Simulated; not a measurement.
Trial structure: [WCl5]+ (intended: SMILES [Cl][W+]([Cl])([Cl])([Cl])[Cl]), bond W1-Cl5 stretched by 0.9 A.

```xyz
6

W      0.1102     0.0973    -0.0038
Cl     1.9482    -0.3003    -1.1199
Cl     1.0033    -0.8565     1.8095
Cl    -0.7807     1.0634    -1.8097
Cl    -2.1736    -1.9774     0.0228
Cl    -0.1075     1.9737     1.1010
```
Charge +1, spin multiplicity 1.

Q: Does this structure survive relaxation with PBE0/def2-TZVP with def2 ECPs, restricted, and what comes out?

A: After 6 energy evaluations the energy has fallen by 64.9 kcal/mol and the intended bonds are there. The end point (D3h): minimum.

Final geometry:
```xyz
6

W      0.0001     0.0002    -0.0001
Cl     1.8488    -0.4036    -1.1258
Cl     0.8949    -0.9664     1.8189
Cl    -0.8985     0.9637    -1.8186
Cl    -1.6278    -1.4830     0.0157
Cl    -0.2176     1.8893     1.1098
```

Spin–orbit coupling is left out, which matters for heavy atoms. Bonds are judged by distance (1.2 times the sum of covalent radii, 1.32 for bridging hydrogen, 1.5 where pieces are held stiffly; atoms across a flat four-ring of two O, N, S or halogen bridges, and doubly bridged s-block atoms, are not joined).
